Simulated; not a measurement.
Reactions of C3H16BNSi3 (`BN([SiH2][SiH3])[Si](C)(C)C`).

Calculated with an electronic-structure code (gas phase, PBE0-D4/def2-TZVP geometries, no zero-point term in ΔE). CBS: MP2 limit from def2 TZ/QZ plus the TZ coupled-cluster correction, frozen cores. This one scheme is used for every species, atoms too. For atomizations the MP2-based limit and the directly extrapolated one differ by several kJ/mol either way, and by 10 to 25 for some Ge, Se and Sn compounds, so smaller differences from it don't rank the levels. DFT in def2-TZVPP. No spin–orbit coupling; open shells (•) take unrestricted orbitals. Spin–orbit coupling would lower the free atoms: a little for B, C, Si. For Li outer-core shells are correlated without core-valence functions, so the limit isn't a true one: a few kJ/mol of doubt a bond, and 10 to 20 or more in all where bonds break to atoms. Each species was taken in one conformer, which may not be the lowest.

| reaction | CCSD(T)/CBS(def2) (eV) |
| --- | --- |
| `BN([SiH2][SiH3])[Si](C)(C)C` + `CCO` → `CCO[Si](C)(C)C` + `BN[SiH2][SiH3]` | -0.47 |
| `BN([SiH2][SiH3])[Si](C)(C)C` + `BC=C` → `B[Si](C)(C)C` + `BN(C=C)[SiH2][SiH3]` | 1.63 |
| `BN([SiH2][SiH3])[Si](C)(C)C` + `[Li][OH]` → `[Li][O][Si](C)(C)C` + `BN[SiH2][SiH3]` | -0.81 |
| `BN([SiH2][SiH3])[Si](C)(C)C` + CH₄ → `BN([SiH2]C)[Si](C)(C)C` + SiH₄ | -0.02 |
| `BN([SiH2][SiH3])[Si](C)(C)C` + NH₃ → `C[Si](C)(C)N` + `BN[SiH2][SiH3]` | 0.09 |
| `BN([SiH2][SiH3])[Si](C)(C)C` + `C[SiH2][SiH](N)O` → `N[SiH](O)[SiH2][SiH3]` + `BN([SiH2]C)[Si](C)(C)C` | -0.21 |
| `BN([SiH2][SiH3])[Si](C)(C)C` + `C[Si](C)(C)O` → `C[Si](C)(C)O[Si](C)(C)C` + `BN[SiH2][SiH3]` | ? |
| `BN([SiH2][SiH3])[Si](C)(C)C` → B• + 3 C• + 16 H• + N• + 3 Si• | ? |
| `BN([SiH2][SiH3])[Si](C)(C)C` + `NN` → `C[Si](C)(C)NN` + `BN[SiH2][SiH3]` | 0.10 |
| `BN([SiH2][SiH3])[Si](C)(C)C` → `BN(C)[SiH2][SiH3]` + `C[Si]C` | ? |

Question: Fill in the missing values. (Estimate.)

Answer: the program gave: `BN([SiH2][SiH3])[Si](C)(C)C` + `C[Si](C)(C)O` → `C[Si](C)(C)O[Si](C)(C)C` + `BN[SiH2][SiH3]`: -0.70 eV; `BN([SiH2][SiH3])[Si](C)(C)C` → B• + 3 C• + 16 H• + N• + 3 Si•: +89.72 eV; `BN([SiH2][SiH3])[Si](C)(C)C` → `BN(C)[SiH2][SiH3]` + `C[Si]C`: +3.77 eV.

Largest T1 diagnostic: 0.014, for B•.

Wall-clock times of runs on species here (3 to 27 atoms): PBE0-D4/def2-TZVPP single point (22 runs), 0.25 to 12 s each on 2 to 8 threads, plus one NVIDIA H100 GPU for 7 of the runs; PBE0-D4/def2-TZVP relaxation (22 runs), 0.85 s to 1.9 min each on 2 to 8 threads, plus one NVIDIA H100 GPU for 8 of the runs; CCSD(T)/def2-TZVPP single point (22 runs), 0.55 s to 22 min each on 2 to 8 threads, plus one NVIDIA H100 GPU for 9 of the runs; PBE0-D4/def2-TZVP vibrational analysis (15 runs), 1.7 s to 4.7 min each on 2 to 8 threads, plus one NVIDIA H100 GPU for 3 of the runs. They ran on various AMD EPYC and Arm Neoverse processors (where recorded). Some hosts and some GPUs were shared with other jobs. The program was a development build.
